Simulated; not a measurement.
The numbers below are computed, except where a source is named.
Species: Th31+. Configuration: [Kr] 4d10 4f13. Level of theory: scalar-relativistic Kohn-Sham, BLYP, spin-polarised, spherical densities, finite nucleus; open shells are filled with parallel spins first (spin-orbit coupling, left out, can overturn this in heavy ions); Fermi nuclear charge, rms radius 5.7848 fm (a radial shooting solver on a logarithmic mesh with Libxc functionals).

Normalised radial functions P(r) = r R(r), r in bohr:

| r | 4s down | 4d down |
|---|---|---|
| 0.0006317 | 0.2039 | 0.0000 |
| 0.0008225 | 0.2440 | 0.0000 |
| 0.001063 | 0.2884 | 0.0001 |
| 0.001373 | 0.3380 | 0.0001 |
| 0.001787 | 0.3934 | 0.0002 |
| 0.002309 | 0.4488 | 0.0005 |
| 0.002982 | 0.5016 | 0.0010 |
| 0.003883 | 0.5463 | 0.0019 |
| 0.005016 | 0.5695 | 0.0038 |
| 0.006479 | 0.5588 | 0.0074 |
| 0.008437 | 0.4938 | 0.0146 |
| 0.0109 | 0.3599 | 0.0279 |
| 0.01408 | 0.1437 | 0.0526 |
| 0.01833 | -0.1596 | 0.0986 |
| 0.02368 | -0.4913 | 0.1757 |
| 0.03059 | -0.7706 | 0.3000 |
| 0.03983 | -0.8599 | 0.4908 |
| 0.05145 | -0.6129 | 0.7322 |
| 0.06646 | -0.0033 | 0.9842 |
| 0.08654 | 0.7909 | 1.1401 |
| 0.1118 | 1.2472 | 1.0222 |
| 0.1456 | 0.8860 | 0.4748 |
| 0.188 | -0.2828 | -0.4250 |
| 0.2429 | -1.5672 | -1.3608 |
| 0.3163 | -2.0891 | -1.8721 |
| 0.4086 | -1.6190 | -1.6896 |
| 0.5278 | -0.7972 | -1.0648 |
| 0.6872 | -0.2284 | -0.4356 |
| 0.8877 | -0.0370 | -0.1117 |
| 1.147 | -0.0029 | -0.0156 |
| 1.493 | -0.0001 | -0.0009 |
| 1.929 | 0.0000 | 0.0000 |

4s down: eigenvalue -2151.0 eV, 3 radial nodes at r = 0.0161, 0.0665, 0.178 bohr, <r> = 0.328 bohr, 90 % of the charge inside 0.468 bohr. 4d down: eigenvalue -1524.7 eV, 1 radial node at r = 0.168 bohr, <r> = 0.360 bohr, 90 % of the charge inside 0.529 bohr.

Run time: the run behind this took 0.25 s on one thread (processor not recorded).
